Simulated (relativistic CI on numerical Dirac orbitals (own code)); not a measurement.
# Bk⁷⁰⁺: q coefficients and field-shift factors

Computed by Dirac-Coulomb-Breit CI, separate exchange-only KLI orbitals for each configuration, derivatives by finite differences, unscaled Slater integrals, QED left out (own radial code, finite nucleus).

Configuration list (outside the closed core [Ne]): 3s2.3p6.3d9, 3s2.3p5.3d10, 3s.3p6.3d10, 3s2.3p6.3d8.4s, 3s2.3p6.3d8.4p, 3s2.3p4.3d10.4s, 3s2.3p6.3d8.4d, 3s2.3p5.3d9.4s. Levels of other configurations are missing.

With x = (α/α₀)² − 1 an excitation energy changes as ω = ω₀ + qx; K = 2q/ω₀ is the relative enhancement. Terms are leading LS components, so labels can repeat. The field-shift factor is F = δν/δ⟨r²⟩ for the transition from the lowest level.

Lowest level 3s2.3p6.3d9 2D_5/2.

| Level | ω₀ (cm⁻¹) | q (cm⁻¹) | K | F (GHz/fm²) |
| --- | --- | --- | --- | --- |
| 3s2.3p6.3d9 2D_3/2 | 1959039 | 2.024e+06 | 2.07 | 199 |
| 3s2.3p5.3d10 2P°_3/2 | 6472257 | 2.403e+06 | 0.743 | 405 |
| 3s2.3p5.3d10 2P°_1/2 | 16402651 | 1.709e+07 | 2.08 | -9080 |
| 3s.3p6.3d10 2S_1/2 | 19542378 | 1.809e+07 | 1.85 | -71500 |
| 3s2.3p6.3d8.4s 4F_9/2 | 24803217 | -7.095e+06 | -0.572 | 26900 |
| 3s2.3p6.3d8.4s 2F_7/2 | 24841176 | -7.081e+06 | -0.57 | 26800 |
| 3s2.3p6.3d8.4s 2D_5/2 | 24920239 | -7.079e+06 | -0.568 | 26900 |
| 3s2.3p6.3d8.4s 2D_3/2 | 24940272 | -7.071e+06 | -0.567 | 26800 |
| 3s2.3p6.3d8.4s 2S_1/2 | 25171929 | -7.046e+06 | -0.56 | 26900 |
| 3s2.3p6.3d8.4p 4D°_7/2 | 26101405 | -6.693e+06 | -0.513 | 4580 |
| 3s2.3p6.3d8.4p 2G°_9/2 | 26118676 | -6.697e+06 | -0.513 | 4550 |
| 3s2.3p6.3d8.4p 2P°_3/2 | 26217744 | -6.682e+06 | -0.51 | 4580 |
| 3s2.3p6.3d8.4p 2F°_5/2 | 26227142 | -6.684e+06 | -0.51 | 4560 |
| 3s2.3p6.3d8.4p 2P°_1/2 | 26477357 | -6.654e+06 | -0.503 | 4570 |
| 3s2.3p6.3d8.4s 4F_7/2 | 26758052 | -5.05e+06 | -0.377 | 27100 |
| 3s2.3p6.3d8.4s 4F_5/2 | 26769980 | -5.043e+06 | -0.377 | 27000 |
| 3s2.3p6.3d8.4s 4P_5/2 | 26872001 | -5.042e+06 | -0.375 | 27100 |
| 3s2.3p6.3d8.4s 4P_3/2 | 26883176 | -5.036e+06 | -0.375 | 27100 |
| 3s2.3p6.3d8.4s 2G_9/2 | 26918336 | -5.067e+06 | -0.376 | 27100 |
| 3s2.3p6.3d8.4s 2G_7/2 | 26929924 | -5.058e+06 | -0.376 | 27000 |
| 3s2.3p6.3d8.4s 4P_3/2 | 26938523 | -5.023e+06 | -0.373 | 27100 |
| 3s2.3p6.3d8.4s 2P_1/2 | 26963279 | -5.015e+06 | -0.372 | 27000 |
| 3s2.3p6.3d8.4p 4G°_7/2 | 28055752 | -4.658e+06 | -0.332 | 4750 |

At this charge energies of transitions that change n are usually good to better than 1 %, and those within a shell (Δn = 0) to a few per cent.
